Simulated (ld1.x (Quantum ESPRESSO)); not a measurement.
# curium (Cm): TM pseudisation with PBE, fully relativistic reference atom.

Cm, norm-conserving Troullier–Martins (Kleinman–Bylander form), made with ld1.x (Quantum ESPRESSO) 7.5 (PBE, fully relativistic). Core [Xe] 4f14 5d10 5f7, reference 6s2 6p6 6d1 7s1 7p0 (charge +1). Waves: 6s (bound): rc 2.10 bohr; 6p (bound): rc 1.55 bohr; 6d (bound): rc 3.85 bohr. Local part: all-electron potential smoothed inside 3.25 bohr (lloc = -2). Core correction: a·sin(br)/r model core inside 0.85 bohr.

Open shells are filled in proportion to 2j + 1 (rel_dist='average').

Occupied shells without a wave of their own: 7s. They enter only through the test configuration that unscreens the potential, and ld1.x also counts them in the model core charge.

All-electron outer shells of the reference configuration (PBE, scalar-relativistic, ld1.x):

```
shell  level (eV)  outermost node (bohr)  outermost maximum (bohr)
   6s      -62.49                   0.72                      1.23
   6p      -32.38                   0.82                      1.49
   5f      -13.21                   0.40                      0.91
   7s       -9.89                   1.60                      3.11
   6d       -7.83                   0.98                      2.19
   7p       -5.48                   2.03                      4.26
```

Question: Does the generator finish with these settings?

Answer: Yes, a potential is produced.

Question: Estimate the cutoffs (Ry, on a coarse ladder) from which the occupation-weighted sum of valence levels, in a spherical-Bessel basis at the reference potential, stays within 10 and 1 mRy of its value at 400 Ry.

Answer: 60 Ry and 90 Ry.

Question: Does the potential have ghost states?

Answer: No extra level below or beside the all-electron valence levels (s, p1/2, p3/2, d3/2, d5/2, f tested).

Question: Which valence shell sets the plane-wave cutoff?

Answer: 6p: its level needs 80 Ry to come within 1 mRy, against 40 Ry for 6s.

Question: Tests: 6s2 6p6 6d1 7s2 7p0; 6s2 6p6 6d1 7s0 7p0; 6s2 6p6 6d0 7s0 7p0; 6s2 6p6 6d1.5 7s1.5 7p0; 6s1 6p6 6d1 7s2 7p0; 6s2 6p6 6d1 7s0 7p2; 6s2 6p6 6d2 7s1 7p0. Which has the largest error in its energy relative to the reference configuration, and how large is it?

Answer: 6s1 6p6 6d1 7s2 7p0, with -2169 meV (all-electron minus pseudo) on +53.90 eV.

ld1.x takes every shell without a wave as core, so the model core holds the 7s electrons as well and exchange and correlation see them twice. This cancels in the reference configuration, but the file is broken for other ones, and its errors say nothing about a proper core correction.

The run behind this took 3.6 s of wall time on one thread (processor not recorded).
